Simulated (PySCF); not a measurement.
**A survey of ³³S NMR shifts**

[PySCF 2.14.0 with density-fitted response routines: GFN2-xTB geometry; σ from GIAO-PBE0/pcSseg-1; non-relativistic; fast rotation and ring inversion assumed for equivalent nuclei; no solvent; one computed conformer]

Shieldings were converted by a linear fit to measured shifts: ³³S: δ = 158.28 − 0.937σ (rms 33.3 ppm, 20 shifts vs sulfate, solution or neat liquid). A few per cent of atoms miss by over 2 rms, more outside the fitted compound classes.

Question: Give the ³³S shifts of `C#Cc1pc(C)cs1`, `[SiH3]O[Si]1(S)SCCS1`, `O=[S@@]1CCC[C@H](F)C1`.

Answer: 
```csv
compound,environment,δ (ppm)
C#Cc1pc(C)cs1,aromatic ring sulfur,29
[SiH3:1][O:2][Si:3]1([SH:4])[S:5][CH2:6][CH2:7][S:8]1,"S5/8: sulfur bonded to C, Si, in a 5-membered ring (×2)",-364
[SiH3:1][O:2][Si:3]1([SH:4])[S:5][CH2:6][CH2:7][S:8]1,"S4: sulfur bonded to Si, H",-468
O=[S@@]1CCC[C@H](F)C1,sulfoxide sulfur,-4
```

Question: Match the shifts 215, 39, -36, -92, -346 ppm to `C=C(C)c1ccc(Cl)s1`, `CCc1cpc(C#N)s1`, `O=Cc1snnc1[SiH3]`, `CS/C(=C\F)[C@@H](C)O`, `CC/C(=C/F)[S@@](C)=O`.

Answer: 215: O=Cc1snnc1[SiH3] (aromatic ring sulfur); 39: CCc1cpc(C#N)s1 (aromatic ring sulfur); -36: CC/C(=C/F)[S@@](C)=O (sulfoxide sulfur); -92: C=C(C)c1ccc(Cl)s1 (aromatic ring sulfur); -346: CS/C(=C\F)[C@@H](C)O (sulfide sulfur).

Cost: 8 timed runs behind this (PBE0/pcSseg-1 NMR shielding; inputs of 12 to 17 atoms) took 26 to 59 s of wall time each (median 33 s), on one thread of various AMD EPYC, Arm Neoverse and Intel Xeon processors (where recorded). Some hosts were shared with other jobs.
